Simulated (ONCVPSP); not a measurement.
Pseudopotential generation for Md: ONCV, PBE, scalar-relativistic.

Input for ONCVPSP 4.0.1:

```
# ATOM AND REFERENCE CONFIGURATION
# atsym  z   nc   nv     iexc    psfile
  Md 101.00   13    4        4      upf
#
#   n    l    f
    1    0    2.00
    2    0    2.00
    2    1    6.00
    3    0    2.00
    3    1    6.00
    3    2   10.00
    4    0    2.00
    4    1    6.00
    4    2   10.00
    4    3   14.00
    5    0    2.00
    5    1    6.00
    5    2   10.00
    5    3   13.00
    6    0    2.00
    6    1    6.00
    7    0    2.00
#
# PSEUDOPOTENTIAL AND OPTIMIZATION
# lmax
    3
#
#   l,   rc,      ep,       ncon, nbas, qcut
    0    1.90    0.00    4    7    6.40
    1    1.50    0.00    4    8    5.30
    2    1.80    0.02    4    9    4.60
    3    1.05    0.00    4    8    9.40
#
# LOCAL POTENTIAL
# lloc, lpopt,  rc(5),   dvloc0
    4    4    1.00    1.00
#
# VANDERBILT-KLEINMAN-BYLANDER PROJECTORs
# l, nproj, debl
    0    3    3.10
    1    2    4.00
    2    3    3.50
    3    2    1.30
#
# MODEL CORE CHARGE
# icmod, fcfact, rcfact
    3    3.00    1.15
#
# LOG DERIVATIVE ANALYSIS
# epsh1, epsh2, depsh
   -4.00    5.00    0.02
#
# OUTPUT GRID
# rlmax, drl
    6.00    0.01
#
# TEST CONFIGURATIONS
# ncnf
    4
# nvcnf
#   n    l    f
    4
    5    3   13.00
    6    0    2.00
    6    1    6.00
    7    0    1.00
#
    4
    5    3   13.00
    6    0    2.00
    6    1    6.00
    7    0    0.00
#
    4
    5    3   12.00
    6    0    2.00
    6    1    6.00
    7    0    0.00
#
    5
    5    3   13.00
    6    0    2.00
    6    1    6.00
    7    0    0.00
    7    1    1.00
#
```

Command:

```bash
oncvpsp.x < Md.dat > Md.out
```

The program printed (shortened: citation, most of the input echo, consistency checks and plot data are left out):

```
ONCVPSP  (Optimized Norm-Conservinng Vanderbilt PSeudopotential)
scalar-relativistic version 4.0.1

#   n    l    f        energy (Ha)
    1    0    2.00    -5.3908575E+03
    2    0    2.00    -1.0458962E+03
    2    1    6.00    -8.3400364E+02
    3    0    2.00    -2.7157640E+02
    3    1    6.00    -2.1407400E+02
    3    2   10.00    -1.7182112E+02
    4    0    2.00    -7.2728513E+01
    4    1    6.00    -5.4055618E+01
    4    2   10.00    -3.7952750E+01
    4    3   14.00    -2.1772344E+01
    5    0    2.00    -1.6731824E+01
    5    1    6.00    -1.0737026E+01
    5    2   10.00    -5.1999925E+00
    5    3   13.00    -1.9793463E-01
    6    0    2.00    -2.2789200E+00
    6    1    6.00    -9.2818090E-01
    7    0    2.00    -1.5017472E-01

Reference configufation results
  iterations    37
  all-electron total energy (Ha)   -3.56540022D+04

Begin loop to  construct optimized pseudo wave functions
and semi-local pseudopoentials for all angular momenta

   Wellstate for l =  0  n =  9
     eigenvalue =   2.9498
     asymptotic potential =   3.4498
     half-point radius =  3.8493

Calculating optimized projector #   1

 for l=   0

    Fraction of norm inside rc  0.942429
    Optimizing pswf for qcut=   6.39 a_B^-1,  ecut=  20.43 Ha
    Residual kinetic energy error=  7.55D-06 Ha

    Energy error per electron        Cutoff
         Ha          eV             Ha
         0.01000     0.27211       11.96
         0.00100     0.02721       15.38
         0.00010     0.00272       17.90
         0.00001     0.00027       20.52

Calculating optimized projector #   2

 for l=   0

    Fraction of norm inside rc  0.046331
    Optimizing pswf for qcut=   6.39 a_B^-1,  ecut=  20.43 Ha
    Residual kinetic energy error=  6.25D-06 Ha

    Energy error per electron        Cutoff
         Ha          eV             Ha
         0.01000     0.27211        8.97
         0.00100     0.02721       13.75
         0.00010     0.00272       17.14
         0.00001     0.00027       20.05

Calculating optimized projector #   3

 for l=   0

    Fraction of norm inside rc  0.106076
    Optimizing pswf for qcut=   6.39 a_B^-1,  ecut=  20.43 Ha
    Residual kinetic energy error=  1.50D-04 Ha

    Energy error per electron        Cutoff
         Ha          eV             Ha
         0.01000     0.27211       13.68
         0.00100     0.02721       17.83
         0.00010     0.00272       21.07
         0.00001     0.00027       40.76

   Wellstate for l =  1  n =  8
     eigenvalue =   3.0718
     asymptotic potential =   3.5718
     half-point radius =  3.0106

Calculating optimized projector #   1

 for l=   1

    Fraction of norm inside rc  0.479592
    Optimizing pswf for qcut=   5.30 a_B^-1,  ecut=  14.06 Ha
    Residual kinetic energy error=  6.83D-03 Ha

    Energy error per electron        Cutoff
         Ha          eV             Ha
         0.01000     0.27211       13.01
         0.00100     0.02721       50.39
         0.00010     0.00272       88.25
         0.00001     0.00027      104.12

Calculating optimized projector #   2

 for l=   1

    Fraction of norm inside rc  0.075245
    Optimizing pswf for qcut=   5.30 a_B^-1,  ecut=  14.06 Ha
    Residual kinetic energy error=  1.05D-02 Ha

    Energy error per electron        Cutoff
         Ha          eV             Ha
         0.01000     0.27211       14.14
         0.00100     0.02721       30.69
         0.00010     0.00272       77.34
         0.00001     0.00027      120.66

WARNING wellstate: moderately localized bound state found for n= 6 l=  2
WARNING scattering state with energy  0.05000000
WARNING will be used for the first projector

   Wellstate for l =  2  n =  6
     eigenvalue =   0.0500
     asymptotic potential =   0.5500
     half-point radius =  5.2335

   Wellstate for l =  2  n =  8
     eigenvalue =   3.5500
     asymptotic potential =   4.0500
     half-point radius =  3.3329

   Wellstate for l =  2  n =  9
     eigenvalue =   7.0500
     asymptotic potential =   7.5500
     half-point radius =  3.1327

Calculating optimized projector #   1

 for l=   2

    Fraction of norm inside rc  0.196304
    Optimizing pswf for qcut=   4.59 a_B^-1,  ecut=  10.53 Ha
    Residual kinetic energy error=  1.62D-04 Ha

    Energy error per electron        Cutoff
         Ha          eV             Ha
         0.01000     0.27211        4.73
         0.00100     0.02721        6.61
         0.00010     0.00272       13.61
         0.00001     0.00027       77.69

Calculating optimized projector #   2

 for l=   2

    Fraction of norm inside rc  0.115227
    Optimizing pswf for qcut=   4.59 a_B^-1,  ecut=  10.53 Ha
    Residual kinetic energy error=  2.87D-03 Ha

    Energy error per electron        Cutoff
         Ha          eV             Ha
         0.01000     0.27211        7.83
         0.00100     0.02721       13.58
         0.00010     0.00272       79.21
         0.00001     0.00027      121.18

Calculating optimized projector #   3

 for l=   2

    Fraction of norm inside rc  0.099433
    Optimizing pswf for qcut=   4.59 a_B^-1,  ecut=  10.53 Ha
    Residual kinetic energy error=  5.36D-02 Ha

    Energy error per electron        Cutoff
         Ha          eV             Ha
         0.01000     0.27211       25.62
         0.00100     0.02721      127.80
         0.00010     0.00272      149.17
         0.00001     0.00027      180.93

   Wellstate for l =  3  n =  6
     eigenvalue =   1.1021
     asymptotic potential =   1.6021
     half-point radius =  3.6150

Calculating optimized projector #   1

 for l=   3

    Fraction of norm inside rc  0.568440
    Optimizing pswf for qcut=   9.41 a_B^-1,  ecut=  44.30 Ha
    Residual kinetic energy error=  1.09D-01 Ha

    Energy error per electron        Cutoff
         Ha          eV             Ha
         0.01000     0.27211      182.95
         0.00100     0.02721      240.75
         0.00010     0.00272      306.48
         0.00001     0.00027      427.09

Calculating optimized projector #   2

 for l=   3

    Fraction of norm inside rc  0.059150
    Optimizing pswf for qcut=   9.41 a_B^-1,  ecut=  44.30 Ha
    Residual kinetic energy error=  1.73D-02 Ha

    Energy error per electron        Cutoff
         Ha          eV             Ha
         0.01000     0.27211       47.66
         0.00100     0.02721      128.38
         0.00010     0.00272      301.28
         0.00001     0.00027      369.36

Construct Vanderbilt / Kleinmman-Bylander projectors

B matrix Hermiticity error, ll=   0
   1   2    2.5101E-04
   1   3    7.9826E-04
   2   3   -1.5299E-04

  Orthonormal projector coefficients  1.9421E+01  4.4431E+00  5.4575E-01

B matrix Hermiticity error, ll=   1
   1   2   -6.1865E-04

  Orthonormal projector coefficients  1.4586E+01  2.3424E+00

B matrix Hermiticity error, ll=   2
   1   2   -2.9038E-04
   1   3    4.5528E-04
   2   3    3.4924E-04

  Orthonormal projector coefficients  2.3014E+01  7.1392E+00  8.1134E-01

B matrix Hermiticity error, ll=   3
   1   2    2.7636E-04

  Orthonormal projector coefficients -1.0651E+02 -6.9713E+00

Model core correction analysis
  based on d2Exc/dn_idn_j

d2excae - all-electron derivatives

   -1.532414D-02   -1.425512D-02   -1.020069D-02   -1.636404D-03
   -1.425500D-02   -2.140122D-02   -1.647830D-02   -1.113459D-03
   -1.020054D-02   -1.647824D-02   -1.946592D-02   -3.389152D-03
   -1.636071D-03   -1.113225D-03   -3.388057D-03   -2.633624D-02

d2excps - pseudofunction derivatives with no core correction

   -2.607922D-02   -2.091046D-02   -1.264334D-02   -2.089580D-03
   -2.091051D-02   -2.225456D-02   -1.711251D-02   -1.220306D-03
   -1.264322D-02   -1.711245D-02   -2.011986D-02   -3.438348D-03
   -2.089260D-03   -1.220085D-03   -3.437250D-03   -2.635460D-02

rms 2nd derivative error    3.696225E-03

rmatch, rhocmatch    0.8657   24.9766

Teter function model core charge with specified parameters

d2excps - pseudofunction derivatives with core correction

   -2.195834D-02   -1.862501D-02   -1.217576D-02   -1.913166D-03
   -1.862495D-02   -2.108042D-02   -1.687287D-02   -1.125637D-03
   -1.217562D-02   -1.687278D-02   -2.011968D-02   -3.414950D-03
   -1.912838D-03   -1.125402D-03   -3.413852D-03   -2.634714D-02

rms 2nd derivative error    2.384894E-03

Pseudoatom total energy -181.857531

Diagnostic tests using Vanderbilt-Kleinman-Bylander pseudopotentials
  1 or more projectors used as specified by nproj input data

   l    rcore       rmatch      e in        delta e   norm test  slope test

   0   1.9068089   1.9647038  -2.2789200   0.0000014   1.0002235   1.0002162
   0   1.9068089   1.9647038  -0.1501747   0.0000013   1.0000266   1.0000329
   0   1.9068089   1.9647038   2.9498253   0.0000731   1.0003505   1.0003505

   1   1.5010251   1.5465995  -0.9281809  -0.0000102   1.0001058   1.0001376
   1   1.5010251   1.5465995   3.0718191   0.0000022   1.0008762   1.0008762

   2   1.8068635   1.8617238   0.0500000   0.0000103   1.0001674   1.0001674
   2   1.8068635   1.8617238   3.5500000   0.0000110   1.0004463   1.0004463
   2   1.8068635   1.8617238   7.0500000   0.0002938   1.0005261   1.0005261

   3   1.0546469   1.0866683  -0.1979346   0.0000515   1.0003081   1.0002423
   3   1.0546469   1.0866683   1.1020654  -0.0000244   1.0006659   1.0006659

 Testing for bound ghosts
   n   l    E NL Schr. Eq   E Basis Diag.   E Cutoff

   1   0       -2.278919       -2.278907     72.75
   2   0       -0.150173       -0.099151     72.75

   2   1       -0.928191       -0.926673    133.87

   3   2       -0.013576        0.044390    169.16

   4   3       -0.197883       -0.184641    349.09

 Testing for highly-localized positive-energy ghosts
       l    <radius>/rc     E Basis Diag.   E Cutoff

       0        0.256148        0.623981     72.75  WARNING - GHOST(+)

       1        0.348686        5.206910    133.87  WARNING - GHOST(+)

       2        0.954859       10.064826    169.16  WARNING - GHOST(+)

       3        0.404174      151.157234    349.09  WARNING - GHOST(+)

Test configuration 0

   n   l     f        eae           eps        diff
   1   0  2.0000-5390.85750574
   2   0  2.0000-1045.89618287
   2   1  6.0000 -834.00363976
   3   0  2.0000 -271.57640343
   3   1  6.0000 -214.07400269
   3   2 10.0000 -171.82111913
   4   0  2.0000  -72.72851340
   4   1  6.0000  -54.05561797
   4   2 10.0000  -37.95274994
   4   3 14.0000  -21.77234377
   5   0  2.0000  -16.73182361
   5   1  6.0000  -10.73702552
   5   2 10.0000   -5.19999247
   5   3 13.0000   -0.19793463   -0.19788311    5.15D-05
   6   0  2.0000   -2.27891998   -2.27891855    1.42D-06
   6   1  6.0000   -0.92818090   -0.92819107   -1.02D-05
   7   0  2.0000   -0.15017472   -0.15017338    1.33D-06

    Total energies and differences
      AE_ref= -3.56540022D+04  AE_tst= -3.56540022D+04  dif=  0.00D+00
      PS_ref= -1.81857531D+02  PS_tst= -1.81857531D+02  dif= -3.13D-13
      PSP excitation error=  3.13D-13

Test configuration 1

   n   l     f        eae           eps        diff
   1   0  2.0000-5391.11243123
   2   0  2.0000-1046.15022150
   2   1  6.0000 -834.25767969
   3   0  2.0000 -271.82968120
   3   1  6.0000 -214.32727234
   3   2 10.0000 -172.07440531
   4   0  2.0000  -72.98190133
   4   1  6.0000  -54.30902385
   4   2 10.0000  -38.20614767
   4   3 14.0000  -22.02566137
   5   0  2.0000  -16.98532180
   5   1  6.0000  -10.99072172
   5   2 10.0000   -5.45402056
   5   3 13.0000   -0.45249402   -0.45253489   -4.09D-05
   6   0  2.0000   -2.53505276   -2.53490266    1.50D-04
   6   1  6.0000   -1.18354198   -1.18350027    4.17D-05
   7   0  1.0000   -0.35572857   -0.35570708    2.15D-05

    Total energies and differences
      AE_ref= -3.56540022D+04  AE_tst= -3.56537520D+04  dif=  2.50D-01
      PS_ref= -1.81857531D+02  PS_tst= -1.81607111D+02  dif=  2.50D-01
      PSP excitation error= -1.84D-04

Test configuration 2

   n   l     f        eae           eps        diff
   1   0  2.0000-5391.40813949
   2   0  2.0000-1046.44444750
   2   1  6.0000 -834.55190271
   3   0  2.0000 -272.12266908
   3   1  6.0000 -214.62024555
   3   2 10.0000 -172.36740523
   4   0  2.0000  -73.27505294
   4   1  6.0000  -54.60219918
   4   2 10.0000  -38.49930719
   4   3 14.0000  -22.31869314
   5   0  2.0000  -17.27859717
   5   1  6.0000  -11.28428234
   5   2 10.0000   -5.74804203
   5   3 13.0000   -0.74677306   -0.74698805   -2.15D-04
   6   0  2.0000   -2.83158372   -2.83122032    3.63D-04
   6   1  6.0000   -1.47740290   -1.47723138    1.72D-04

    Total energies and differences
      AE_ref= -3.56540022D+04  AE_tst= -3.56532821D+04  dif=  7.20D-01
      PS_ref= -1.81857531D+02  PS_tst= -1.81136995D+02  dif=  7.21D-01
      PSP excitation error= -4.78D-04

Test configuration 3

   n   l     f        eae           eps        diff
   1   0  2.0000-5392.01031795
   2   0  2.0000-1047.05572702
   2   1  6.0000 -835.16288792
   3   0  2.0000 -272.74335020
   3   1  6.0000 -215.24097703
   3   2 10.0000 -172.98791294
   4   0  2.0000  -73.89436975
   4   1  6.0000  -55.22113565
   4   2 10.0000  -39.11825577
   4   3 14.0000  -22.93866888
   5   0  2.0000  -17.89507337
   5   1  6.0000  -11.89692537
   5   2 10.0000   -6.35322908
   5   3 12.0000   -1.31483222   -1.31656578   -1.73D-03
   6   0  2.0000   -3.38007609   -3.38408028   -4.00D-03
   6   1  6.0000   -1.97898651   -1.97807813    9.08D-04

    Total energies and differences
      AE_ref= -3.56540022D+04  AE_tst= -3.56522548D+04  dif=  1.75D+00
      PS_ref= -1.81857531D+02  PS_tst= -1.80110575D+02  dif=  1.75D+00
      PSP excitation error=  4.39D-04

Test configuration 4

   n   l     f        eae           eps        diff
   1   0  2.0000-5391.18121989
   2   0  2.0000-1046.21834435
   2   1  6.0000 -834.32577221
   3   0  2.0000 -271.89731250
   3   1  6.0000 -214.39489530
   3   2 10.0000 -172.14204194
   4   0  2.0000  -73.04969575
   4   1  6.0000  -54.37683285
   4   2 10.0000  -38.27395109
   4   3 14.0000  -22.09340300
   5   0  2.0000  -17.05327546
   5   1  6.0000  -11.05882237
   5   2 10.0000   -5.52236189
   5   3 13.0000   -0.52114193   -0.52136924   -2.27D-04
   6   0  2.0000   -2.60522225   -2.60493011    2.92D-04
   6   1  6.0000   -1.25221602   -1.25196493    2.51D-04
   7   1  1.0000   -0.22436127   -0.22436667   -5.40D-06

    Total energies and differences
      AE_ref= -3.56540022D+04  AE_tst= -3.56535822D+04  dif=  4.20D-01
      PS_ref= -1.81857531D+02  PS_tst= -1.81437262D+02  dif=  4.20D-01
      PSP excitation error= -2.50D-04
```

The run took about 6.4 s on one core of a shared server CPU.
